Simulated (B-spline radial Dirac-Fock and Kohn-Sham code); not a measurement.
# Ionisation of each subshell: U⁶⁹⁺

System: uranium as U⁶⁹⁺, [Ar] 3d5; nuclear rms radius 5.8571 fm (A = 238).

Method: multi-electron Dirac-Fock with separately optimised hole states, Breit and Lamb-shift corrections added in first order. Computed with a radial atomic solver. Correlation energy is missing from these numbers. Energies are counted from the vacuum level.

All terms are in eV, carry their sign (relaxation lowers the binding energy) and add up to the binding energy; ⟨r⟩ is the mean radius of the orbital in the initial state.

```csv
subshell,−ε (Koopmans),relaxation,Breit,self-energy,vacuum polarisation,binding energy,⟨r⟩ (bohr)
K (1s),121695.6,-49.50,-479.56,-341.82,85.24,120909.9,0.014
L1 (2s),27038.8,-14.72,-60.40,-56.68,13.59,26920.6,0.056
L2 (2p1/2),26267.5,-18.91,-97.96,-5.28,1.63,26147.0,0.046
L3 (2p3/2),22393.8,-14.62,-51.89,-5.53,-0.35,22321.4,0.056
M1 (3s),10221.0,-2.12,-14.20,-14.57,3.46,10193.5,0.142
M2 (3p1/2),9893.6,-2.70,-22.98,-1.92,0.49,9866.5,0.132
M3 (3p3/2),8907.6,-1.96,-11.99,-1.81,-0.09,8891.7,0.148
"M4,5 (3d)",8357.3,-2.72,-7.91,0.30,-0.10,8346.9,0.132
```

For the deepest level, K (1s), the Breit terms make up -0.397 % of the binding energy, QED -0.212 % and orbital relaxation -0.041 %.

Spin-orbit splittings: 2p 3825.6 eV, 3p 974.8 eV.

Going to the tabulated ground configuration of the next ion removes an electron from M4,5 (3d), computed at 8346.9 eV. NIST lists 8260 ± 50 eV as the ionisation energy of this species (theoretical), -86.87 eV from the computed value. Where a p, d or f shell is open in either ion the computed value averages over both j values and all terms, while the table refers to the lowest levels; that difference holds spin-orbit splitting (largest in heavy or highly charged ions), term energies where several electrons share open shells, and correlation, and it can reach 10 % or more.
